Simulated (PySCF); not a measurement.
Bonds: In1-C2 2.411 Å, C2-N3 1.162 Å, N3-C4 1.408 Å. In1 carries H8, H9, H10; C4 carries H5, H6, H7.

Geometry: PBE0-D3(BJ)/def2-SVP; GIAO shifts from PySCF, gas phase, scalar relativity only through the core potential, averaged over equivalent atoms.

At PBE0/pcSseg-1 (def2-TZVP on In) (131 basis functions, 15 s wall time on 1 thread of an x86-64 server CPU, shared host):
| atoms | δ (ppm) |
| --- | --- |
| C2 | 162.4 |
| C4 | 26.1 |
| N3 | 185.4 |
| H8/H9/H10 | 4.53 |
| H5/H6/H7 | 3.30 |

Chemical shifts δ = σref − σ; ¹³C (σref 184.41), ¹H (σref 31.27) vs TMS; NH3 for ¹⁵N (σref 265.67), all at this level.

Estimate the result of repeating the calculation with KT2/pcSseg-1 (def2-TZVP on In).

Answers


| atoms | δ at KT2/pcSseg-1 (def2-TZVP on In) | change |
| --- | --- | --- |
| C2 | 146.3 | -16.1 |
| C4 | 26.9 | +0.8 |
| N3 | 173.8 | -11.6 |
| H8/H9/H10 | 4.71 | +0.18 |
| H5/H6/H7 | 3.38 | +0.08 |

δ = σ(ref) − σ, references computed at the same level: ¹³C (σ = 183.22 ppm), ¹H (σ = 31.18 ppm) vs TMS; ¹⁵N (σ = 264.30 ppm) vs NH3.

The largest change is at C2 (carbon bonded to In, N). Cost: 131 basis functions, 25 s wall time on 1 thread of an x86-64 server CPU, shared host.

In is described by an effective core potential, so it has no shielding of its own here; spin–orbit effects on the atoms bonded to it, which can be large, are absent, and the values of these neighbours are rough. Experimental scales use liquid or dissolved standards, which lie at an offset from isolated NH3 (liquid NH3: subtract about 20 ppm). Unscaled 15N shifts of sp2 nitrogen come out 20 to 40 ppm too high even then.
